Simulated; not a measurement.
Consider the ligand exchange at the Hf–N bond: `[NH2][Hf]([NH2])([OH])[OH]` + CH₃OH → `C[O][Hf]([NH2])([OH])[OH]` + NH₃.

Computed with an electronic-structure code on PBE0-D4/def2-TZVP structures; ΔE is electronic, products minus reactants. CCSD(T)/CBS adds triple-zeta CCSD(T) − MP2 to the extrapolated MP2 energy (def2 sets, frozen cores). This one scheme is used for every species. DFT in def2-TZVPP. HSE06 is defined as in plane-wave codes. Elements past krypton have def2 core potentials. For Hf outer-core shells are correlated without core-valence functions, which leaves a few kJ/mol of doubt a bond. One conformer a species, not always the lowest.

```tsv
level	ΔE (kJ/mol)	difference from CCSD(T)/CBS
BLYP-D4	-77.5	-3.6
PBE0-D4	-73.7	0.2
r2SCAN0-D4	-75.8	-1.9
CAM-B3LYP-D4	-79.0	-5.1
ωB97X-V	-76.2	-2.3
ωB97M-V	-74.7	-0.8
HSE06	-72.9	1.0
HF/def2-SVP	-84.3	-10.4
CCSD(T)/def2-SVP	-86.3	-12.4
SCS-MP2/def2-QZVPP	-76.3	-2.4
CCSD(T)/CBS	-73.9	0
```

Largest T1 diagnostic among the species: 0.015.

Leaving LDA and LC-ωPBE aside and taking each functional with its dispersion term where it has one, the values, not all of them listed here, spread over 6.6 kJ/mol, from B97M-V to revPBE-D4. At CCSD(T), def2-SVP lies −12.4 kJ/mol from the extrapolated value and def2-TZVPP −2.3 kJ/mol.

CCSD(T)/CBS has its own doubt, a few kJ/mol and more with outer-core shells, so smaller differences from it don't rank the levels.

Wall times of runs on species here: PBE0-D4/def2-TZVP vibrational analysis (4 runs), 7.5 s to 2.5 min each. They ran on 2 to 4 threads of AMD EPYC 7R13 or Intel Xeon 6975P-C (where recorded), plus one NVIDIA H100 GPU for one of the runs. Some shared hosts and GPUs; development build.
